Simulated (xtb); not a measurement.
CNO, charge -1, singlet, geometry from GFN2-xTB (a state made from the parent by changing its charge). Base run: GFN0-xTB in xtb 6.7.1.

Geometry (Å):
```xyz
3

N      0.0000     0.0000    -1.2410
C      0.0000     0.0000    -0.0727
O      0.0000     0.0000     1.1404
```
Charge -1, spin multiplicity 1.
All else is at xtb's defaults.
Base energy -9.84637 Eh.

Variants of this job, named by their change:

```tsv
change	ΔE vs base (mEh)	HOMO-LUMO gap (eV)
base	0.000	6.51
acc = 30	0.000	6.51
acc = 0.0001	0.000	6.51
acc = 1000	0.000	6.51
etemp = 1000	0.000	6.51
etemp = 5000	-0.067	6.51
```
